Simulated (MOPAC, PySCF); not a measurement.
C4H2Au2S3, SMILES `[Au][S]c1ccc([S][Au])s1` (Au–S–C–S torsion 72°, S–C–S–Au torsion 72°), neutral singlet in the gas phase. The multiplicity was assumed; other spin states weren't computed. In the def2 sets core potentials replace the inner electrons of Au.

Cartesian coordinates (Å):
SMILES: [Au][S]c1ccc([S][Au])s1
```xyz
11

Au    -3.3232     0.4703     2.5813
S     -2.6954    -0.9473     0.9175
C     -1.1699    -0.3235     0.3750
C     -0.9053     0.2188    -0.8821
C      0.4605     0.4903    -1.0952
C      1.2600     0.1974     0.0089
S      2.9509     0.5532     0.1711
Au     3.9423    -1.4934     0.2424
S      0.2981    -0.4557     1.3113
H     -1.6975     0.3911    -1.6134
H      0.8796     0.8989    -2.0168
```
Charge 0, multiplicity 1.

All levels are single points at this geometry (r2SCAN-D4/def2-SVP); Pople sets use spherical d functions. Orbital energies aren't observables, and empty levels follow the basis.

PBE-D3(BJ)/def2-SVP in PySCF gives dipole (D) = 0.34.

**Question.** Estimate the dipole (D) from each of these levels: B3LYP-D3(BJ)/def2-SVP in PySCF; TPSSh-D3(BJ)/def2-SVP in PySCF; B3LYP/6-311+G** (LANL2DZ on Au) in PySCF; B3LYP/6-31G* (LANL2DZ on Au) in PySCF; B3LYP/LANL2DZ in PySCF; BP86/6-31G* (LANL2DZ on Au) in PySCF; M06-2X/6-31G* (LANL2DZ on Au) in PySCF; PBE/6-31G* (LANL2DZ on Au) in PySCF; SVWN5/6-31G* (LANL2DZ on Au) in PySCF; HF/6-31G* (LANL2DZ on Au) in PySCF; PM6 in MOPAC; PM7 in MOPAC.

**Answer.** 
```csv
level,dipole (D)
B3LYP-D3(BJ)/def2-SVP in PySCF,0.06
TPSSh-D3(BJ)/def2-SVP in PySCF,0.07
B3LYP/6-311+G** (LANL2DZ on Au) in PySCF,0.08
B3LYP/6-31G* (LANL2DZ on Au) in PySCF,0.27
B3LYP/LANL2DZ in PySCF,0.15
BP86/6-31G* (LANL2DZ on Au) in PySCF,0.77
M06-2X/6-31G* (LANL2DZ on Au) in PySCF,0.78
PBE/6-31G* (LANL2DZ on Au) in PySCF,0.67
SVWN5/6-31G* (LANL2DZ on Au) in PySCF,0.98
HF/6-31G* (LANL2DZ on Au) in PySCF,1.93
PM6 in MOPAC,0.34
PM7 in MOPAC,0.91
```
